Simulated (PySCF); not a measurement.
AlFH4O, neutral, multiplicity 1.

```xyz
7

Al     0.4728    -0.5418    -0.0597
H      1.0595    -0.9208     1.3718
H      1.3116    -0.7042    -1.3918
F     -1.1934    -0.6840    -0.2329
O      0.2914     1.4359     0.2113
H     -0.6540     1.6118     0.1072
H      0.5457     1.7255     1.0947
```

Coordinates come from a PBE0-D3(BJ)/def2-TZVP optimisation.

The numbers are results of HF/pcSseg-2 run with PySCF, not measurements. Non-relativistic, no solvent.

Computed absolute GIAO shielding of each atom: isotropic value and principal components (ppm):
| atom | σ(iso) | σ11 | σ22 | σ33 | span |
|---|---|---|---|---|---|
| Al1 | 478.9 | 419.7 | 459.4 | 557.5 | 137.8 |
| H2 | 27.9 | 25.2 | 25.9 | 32.7 | 7.6 |
| H3 | 27.8 | 25.3 | 25.4 | 32.8 | 7.5 |
| F4 | 387.7 | 338.9 | 404.6 | 419.6 | 80.7 |
| O5 | 298.8 | 266.8 | 303.4 | 326.1 | 59.2 |
| H6 | 27.5 | 19.3 | 23.1 | 40.2 | 20.9 |
| H7 | 27.8 | 20.3 | 21.5 | 41.7 | 21.4 |
